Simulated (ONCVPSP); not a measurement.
PBE ONCV dataset for titanium, scalar-relativistic all-electron reference.

Input for ONCVPSP 4.0.1:

```
# ATOM AND REFERENCE CONFIGURATION
# atsym  z   nc   nv     iexc    psfile
  Ti 22.00    5    1        4      upf
#
#   n    l    f
    1    0    2.00
    2    0    2.00
    2    1    6.00
    3    0    2.00
    3    1    6.00
    3    2    2.00
#
# PSEUDOPOTENTIAL AND OPTIMIZATION
# lmax
    2
#
#   l,   rc,      ep,       ncon, nbas, qcut
    0    1.70    0.14    4    8    3.20
    1    1.65    0.16    5   10    4.30
    2    1.75    0.00    4    8    8.80
#
# LOCAL POTENTIAL
# lloc, lpopt,  rc(5),   dvloc0
    4    4    1.50    0.00
#
# VANDERBILT-KLEINMAN-BYLANDER PROJECTORs
# l, nproj, debl
    0    1    3.80
    1    2    1.70
    2    1    2.10
#
# MODEL CORE CHARGE
# icmod, fcfact, rcfact
    0    0.00    0.00
#
# LOG DERIVATIVE ANALYSIS
# epsh1, epsh2, depsh
   -2.00    5.00    0.02
#
# OUTPUT GRID
# rlmax, drl
    6.00    0.01
#
# TEST CONFIGURATIONS
# ncnf
    4
# nvcnf
#   n    l    f
    2
    3    2    2.00
    4    0    2.00
#
    2
    3    2    2.00
    4    0    1.00
#
    1
    3    2    1.00
#
    2
    3    2    2.00
    4    1    2.00
#
```

Command:

```bash
oncvpsp.x < Ti.dat > Ti.out
```

Output (shortened: citation, most of the input echo, consistency checks and plot data are left out):

```
ONCVPSP  (Optimized Norm-Conservinng Vanderbilt PSeudopotential)
scalar-relativistic version 4.0.1

#   n    l    f        energy (Ha)
    1    0    2.00    -1.7952514E+02
    2    0    2.00    -2.0316182E+01
    2    1    6.00    -1.6911444E+01
    3    0    2.00    -2.8866473E+00
    3    1    6.00    -2.0125714E+00
    3    2    2.00    -7.2322626E-01

Reference configufation results
  iterations    24
  all-electron total energy (Ha)   -8.52795674D+02

Begin loop to  construct optimized pseudo wave functions
and semi-local pseudopoentials for all angular momenta

   Wellstate for l =  0  n =  5
     eigenvalue =   0.1400
     asymptotic potential =   0.6400
     half-point radius =  4.3440

Calculating optimized projector #   1

 for l=   0

    Fraction of norm inside rc  0.064952
    Optimizing pswf for qcut=   3.21 a_B^-1,  ecut=   5.15 Ha

optimize: ERROR ps0norm > uunorm, code will stop
```

The run stopped because the continuity conditions at rc already need more norm inside rc than the all-electron wave has, so norm conservation cannot be met.

The run took about 0.22 s on one core of a shared server CPU.
